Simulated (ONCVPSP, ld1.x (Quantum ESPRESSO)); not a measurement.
**Pseudopotentials across the periodic table**

Generated with ld1.x 7.5 (TM, RRKJ, ultrasoft, PAW), atompaw 4.2 or ONCVPSP 4.0.1. The cutoff is in Ry: for ld1.x and atompaw files where the sum of valence levels is converged to 10 mRy in a Bessel basis, for ONCV files where the hardest occupied wave has 1 mHa per electron of residual kinetic energy. The error is the largest all-electron minus pseudo excitation energy over each file’s own test configurations (ionisations up to +4, promotions, holes and added fractions of an electron), all of which were solved. The labels leave out finer settings (local radius, basis sizes, second energies), which also bear on the numbers. Spin-polarised tests are not counted. The rows are a selection from randomly drawn settings: files with unsolved tests, undetermined cutoffs or missed reference levels are left out.

A true bound ghost makes a file unfit for plane-wave use even where its test errors are small: the radial tests pick states by their node count and pass the ghost by.

| element | potential | cutoff (Ry) | largest error (meV) | bound ghosts |
| --- | --- | --- | --- | --- |
| He | TM semilocal, BLYP, non-relativistic, rc 0.40 (s), local s, core correction no, reference 1s2 | 230 | +1.1 | none |
| Ge | ONCV, PBE, fully relativistic, rc 1.60/2.10/0.85 (spd), local smoothed, core correction yes, reference 3d10 4s2 4p2, qcut 3.5/3.5/15.5, projectors 1/1/2 | 229 | +44 | s |
| W | RRKJ, PBEsol, scalar-relativistic, rc 2.80/1.80/2.15 (spd), local smoothed, core correction yes, reference 5p6 5d4 6s2 6p0 | 35 | +270 | s |
| Ir | TM, PBE, scalar-relativistic, rc 1.80/2.80/1.70 (spd), local s, core correction yes, reference 5d7 6s1 6p0 | 40 | -150 | none |
| Np | TM semilocal, PBE, scalar-relativistic, rc 2.70/4.00/4.05/1.85 (spdf), local f, core correction no, reference 5f4 6d1 7s1 7p0 | 90 | +468 | none |

Task: Fill in the row for U: ONCV, PBEsol, scalar-relativistic, rc 2.55/1.75/3.75/2.05 (spdf), local smoothed, core correction no, reference 5f3 6s2 6p6 6d1, qcut 4.1/5.7/4.9/7.9, projectors 2/1/3/1.

Result: cutoff 52 Ry, largest error +20 meV, bound ghosts: none.

Task: Fill in the row for Ba: ONCV, PBE, scalar-relativistic, rc 2.25/2.20/1.85 (spd), local smoothed, core correction no, reference 5s2 5p6 6s2, qcut 4.2/4.4/5, projectors 2/2/1.

Result: cutoff 17 Ry, largest error -1.4 meV, bound ghosts: none.

Time and hardware: 7 timed runs behind this took 1.1 to 5.3 s of wall time each (median 3.8 s), on one thread (processor not recorded).
